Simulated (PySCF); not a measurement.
# Telling isomers of C$_{6}$H$_{4}$N$_{2}$O apart by NMR

[PySCF 2.14: structure optimised with GFN2-xTB; σ from GIAO-PBE0/pcSseg-1; in vacuum; fast rotation and ring inversion assumed for equivalent nuclei; relativity neglected; single conformer]

References, each an isolated molecule treated in the same way: TMS for ¹H, ¹³C. Where no couplings were computed, multiplicities follow the n + 1 count of equivalent neighbours, and m marks all less simple cases (inequivalent or close neighbours, rings, F or P nearby). Acid and N–H amide carbonyl carbons lie up to 10 ppm further downfield in solution (hydrogen bonding). Shifts are as computed. Against solution values, carbons near 30 ppm lie about +3 ppm off and those near 130 ppm about +5 ppm. Of 1211 compounds with measured shifts, 218 miss one by over three times the rms of a fit or turn the order of signals round; such compounds aren't used in these exercises. OH and NH positions are gas-phase values without hydrogen bonding to other molecules.

(1) Tabulate the signals of `C#CC(=O)/N=C(/C)C#N`, `N#CC1=CC/1=C/NC=O`, `C=Nc1occc1C#N` and their relative energies.

(2) What is the quickest way to tell C#CC(=O)/N=C(/C)C#N from N#CC1=CC/1=C/NC=O?

(3) What is the quickest way to tell C#CC(=O)/N=C(/C)C#N from C=Nc1occc1C#N?

(4) What is the quickest way to tell N#CC1=CC/1=C/NC=O from C=Nc1occc1C#N?

Answers

(1) 
```tsv
SMILES	carbon types	δC	δH	E rel. (kcal/mol)
C#CC(=O)/N=C(/C)C#N	4×C 1×CH 1×CH3	158.9, 140.5, 116.0, 90.2, 80.1, 30.2	2.75 (s, 1H), 2.45 (s, 3H)	37.9
N#CC1=CC/1=C/NC=O	3×C 3×CH	157.5, 147.4, 122.8, 114.3, 102.3, 97.4	8.21 (d, 1H), 8.18 (s, 1H), 7.43 (d, 1H), 5.68 (br, 1H)	42.1
C=Nc1occc1C#N	3×C 2×CH 1×CH2	167.1, 153.9, 144.8, 123.4, 117.7, 105.3	8.06 (d, 1H), 7.38 (d, 1H), 7.28 (m, 1H), 6.91 (m, 1H)	0.0
```

Energies are electronic energies at PBE0/pcSseg-1 on these geometries, without zero-point or thermal terms, each for the one conformer computed, which needn't be the lowest.

(2) Both give the same number of carbon signals, but DEPT or the intensities differ. The first has a methyl carbon (CH3) at 30.2 ppm, the second an amide carbonyl carbon (CH) at 157.5 ppm. Their most deshielded carbons lie at 158.9 and 157.5 ppm. In the proton spectra the most deshielded non-exchanging signals are 2.75 (s, 1H) and 8.21 (d, 1H).

(3) Both give the same number of carbon signals, but DEPT or the intensities differ. The first has a methyl carbon (CH3) at 30.2 ppm, the second a C=N carbon (CH2) at 153.9 ppm. Their most deshielded carbons lie at 158.9 and 167.1 ppm. In the proton spectra the most deshielded non-exchanging signals are 2.75 (s, 1H) and 8.06 (d, 1H).

(4) Both give the same number of carbon signals, but DEPT or the intensities differ. The first has an alkene carbon bearing nitrogen (CH) at 97.4 ppm, the second a C=N carbon (CH2) at 153.9 ppm. Their most deshielded carbons lie at 157.5 and 167.1 ppm.

Run times: 3 timed runs behind this (PBE0/pcSseg-1 NMR shielding; inputs of 13 atoms) took 22 to 99 s of wall time each, on one thread of various Arm Neoverse and Intel Xeon processors. The hosts were shared with other jobs, which can slow a run.
